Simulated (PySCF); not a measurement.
**19F chemical shifts**

Theoretical values (PySCF 2.14.0 with density-fitted response routines): GFN2-xTB geometry, shieldings: GIAO PBE0/pcSseg-1. One computed conformer, gas phase, fast rotation and ring inversion assumed for equivalent nuclei, relativity neglected.

Shieldings were converted by a linear fit to measured shifts: 19F: δ = 146.13 − 0.903σ +14.6 on sp3 carbon (rms 6.0 ppm, 223 shifts, 7.0 ppm with the 5 outliers that the fit left out vs CFCl3, solution or neat liquid). A few per cent of atoms miss by over 2 rms, more outside the fitted compound classes.

Give the 19F shifts of `C[P@TB4](C)(C)(C)C(F)(F)F`, `O=P1(CCC(F)(F)F)CC1`, `FC(F)(CCl)[Si@@H]1C[SiH2][SiH2]1`, `Fc1nnccc1S`.

## Answers


| compound | environment | δ (ppm) |
| --- | --- | --- |
| C[P@TB4](C)(C)(C)C(F)(F)F | fluorine of a CF3 group (×3) | -70.7 |
| O=P1(CCC(F)(F)F)CC1 | fluorine of a CF3 group (×3) | -66.5 |
| [F:1][C:2]([F:3])([CH2:4][Cl:5])[Si@@H:6]1[CH2:7][SiH2:8][SiH2:9]1 | F3: fluorine of a CF2 group | -97.4 |
| [F:1][C:2]([F:3])([CH2:4][Cl:5])[Si@@H:6]1[CH2:7][SiH2:8][SiH2:9]1 | F1: fluorine of a CF2 group | -104.0 |
| Fc1nnccc1S | aryl fluorine | -93.8 |

Run times: 4 timed runs behind this (PBE0/pcSseg-1 NMR shielding; inputs of 11 to 21 atoms) took 40 s to 1.8 min of wall time each, on one thread of Arm Neoverse N1 (where recorded). Some hosts were shared with other jobs, which can slow a run.
